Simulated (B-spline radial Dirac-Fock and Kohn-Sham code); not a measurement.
Electron momentum distribution of Cf⁺: Compton profiles

System: californium as Cf⁺, configuration [Rn] 5f9 7s2 (an excited configuration).

Input of the calculation (task.json; shells as n, l, electrons):

```json
{"items": [{
  "Z": 98,
  "q": 1,
  "cfg": [[1, 0, 2], [2, 0, 2], [2, 1, 6], [3, 0, 2], [3, 1, 6], [3, 2, 10], [4, 0, 2], [4, 1, 6], [4, 2, 10], [4, 3, 14], [5, 0, 2], [5, 1, 6], [5, 2, 10], [5, 3, 9], [6, 0, 2], [6, 1, 6], [7, 0, 2]],
  "A": 251,
  "rrms": 5.8435,
  "do": ["scatter"],
  "s": [0.0, 0.05, 0.1, 0.15, 0.2, 0.25, 0.3, 0.35, 0.4, 0.45, 0.5, 0.6, 0.7, 0.8, 0.9, 1.0, 1.1, 1.2, 1.4, 1.6, 1.8, 2.0, 2.5, 3.0, 3.5, 4.0, 5.0, 6.0],
  "pz": [0, 0.1, 0.14, 0.2, 0.27, 0.38, 0.54, 0.75, 1.0, 1.5, 2.0, 2.9, 4.0, 5.6, 7.8, 11.0, 15.0, 21.0, 30.0, 42.0, 59.0],
  "hv_scatter": [1000, 8047.8, 20000, 30000, 50000, 100000, 500000, 1000000]
}]}
```

Command: `python xray_run.py task.json out`

Method: the impulse approximation on configuration-average Dirac-Fock orbitals. Computed with a radial atomic solver. pz is in atomic units of momentum; subshell profiles are per electron, for a selection of subshells; open shells are spread over both j values by their weights.

```tsv
pz	J total	J 3p3/2	J 4s1/2	J 5p1/2	J 7s1/2
0	12.56	0.0350	0.104	0.136	1.47
0.1	12.29	0.0350	0.103	0.136	1.34
0.14	12.05	0.0350	0.103	0.136	1.23
0.2	11.60	0.0350	0.103	0.136	1.02
0.27	11.02	0.0350	0.103	0.136	0.753
0.38	10.20	0.0350	0.103	0.136	0.402
0.54	9.411	0.0350	0.102	0.136	0.138
0.75	8.782	0.0350	0.100	0.135	0.0728
1	8.052	0.0350	0.0976	0.134	0.0673
1.5	6.668	0.0350	0.0907	0.126	0.0213
2	5.781	0.0350	0.0819	0.112	0.00562
2.9	4.562	0.0348	0.0636	0.0749	0.00428
4	3.255	0.0344	0.0419	0.0334	0.00140
5.6	2.253	0.0331	0.0205	0.0117	0.000522
7.8	1.642	0.0294	0.0115	0.0101	0.000297
11	1.020	0.0211	0.0106	0.00361	6.68e-05
15	0.5954	0.0108	0.00517	0.00112	5.03e-05
21	0.3104	0.00304	0.00124	0.000831	9.26e-06
30	0.1404	0.00153	0.000977	0.000148	5.77e-06
42	0.06025	0.00123	0.000284	6.33e-05	1.81e-06
59	0.02390	0.000476	4.08e-05	4.48e-05	< 1e-6
```

J(0) = 12.56. The 7s1/2 subshell gives the largest part, 23 %.

Mean momentum ⟨p⟩ by subshell (a.u.): 1s1/2 127, 2s1/2 44.8, 2p1/2 57.8, 2p3/2 44.5, 3s1/2 21.9, 3p1/2 26.1, 3p3/2 22.1, 3d3/2 26.5, 3d5/2 25.4, 4s1/2 11.8, 4p1/2 13.3, 4p3/2 11.7, 4d3/2 13.2, 4d5/2 12.7, 4f5/2 14.0, 4f7/2 13.8, 5s1/2 6.05, 5p1/2 6.52, 5p3/2 5.74, 5d3/2 5.88, 5d5/2 5.66, 5f5/2 4.64, 5f7/2 4.51, 6s1/2 2.57, 6p1/2 2.60, 6p3/2 2.13, 7s1/2 0.751.
